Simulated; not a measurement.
Two isomers of CH6BrNOSi: A = `NC[SiH](O)Br`, B = `C[Si](N)(O)Br`.

Gas-phase electronic energies from the program, PBE0-D4/def2-TZVP geometries. CCSD(T)/CBS is the MP2 limit (def2-TZVPP, def2-QZVPP) plus CCSD(T) − MP2 in def2-TZVPP, frozen cores. Functionals use def2-TZVPP. B3LYP here is the variant with VWN-RPA as its local correlation; programs differ in this. For Br outer-core shells are correlated without core-valence functions, which leaves a few kJ/mol of doubt a bond. Scalar relativity is left out up to krypton. Each species was taken in one conformer, which may not be the lowest.

A:

Z-matrix (Å, degrees):
```
C
Si 1 1.870
N 1 1.462 2 114.5
H 1 1.094 2 109.6 3 123.4
H 1 1.096 2 108.3 3 -121.9
Br 2 2.238 1 108.7 3 -59.9
O 2 1.639 1 106.1 3 57.5
H 2 1.485 1 115.6 3 -178.2
H 3 1.014 1 110.1 2 61.2
H 3 1.013 1 110.1 2 -55.9
H 7 0.958 2 118.7 1 -168.5
```

B:

Z-matrix (Å, degrees):
```
C
Si 1 1.848
H 1 1.093 2 109.9
H 1 1.093 2 110.9 3 -120.2
H 1 1.091 2 110.6 3 120.2
N 2 1.694 1 110.1 3 62.0
O 2 1.637 1 114.9 3 -58.0
Br 2 2.263 1 106.5 3 -173.8
H 6 1.007 2 120.7 1 42.1
H 6 1.007 2 120.1 1 -170.5
H 7 0.958 2 116.3 1 -97.8
```

Q: Which is lower in electronic energy at CCSD(T)/CBS, and by how much? (Best estimate.)

A: the program gave: B, by 40.4 kcal/mol.

Q: Give E(B) − E(A) in kcal/mol with B3LYP, MP2/def2-TZVPP, B3LYP-D4, B2PLYP, CCSD(T)/def2-TZVPP, CCSD/def2-TZVPP, r2SCAN-D4. (Estimate.)

A: The calculation gave: B3LYP -39.1, MP2/def2-TZVPP -41.4, B3LYP-D4 -39.4, B2PLYP -40.1, CCSD(T)/def2-TZVPP -39.8, CCSD/def2-TZVPP -40.0, r2SCAN-D4 -40.7. None reverses the order clearly.

Largest T1 diagnostic: 0.009.

From PBE to PBE0 (25 % exact exchange), in def2-TZVPP and without D4, E(B) − E(A) moves by −1.5 kcal/mol.

Wall-clock times of runs on species here (11 atoms): CCSD(T)/def2-TZVPP single point (2 runs), 3.1 to 3.6 s each on one NVIDIA H100 GPU, with 2 threads; PBE0-D4/def2-TZVPP single point (2 runs), 6.5 to 7 s each on 2 threads; r2SCAN-D4/def2-TZVPP single point (2 runs), 8.5 to 9.5 s each on 2 threads; PBE0-D4/def2-TZVP relaxation (2 runs), 15 to 20 s each on one NVIDIA H100 GPU, with 2 threads. The processor was AMD EPYC 7R13. The hosts and some GPUs were shared, and the program was a development build.
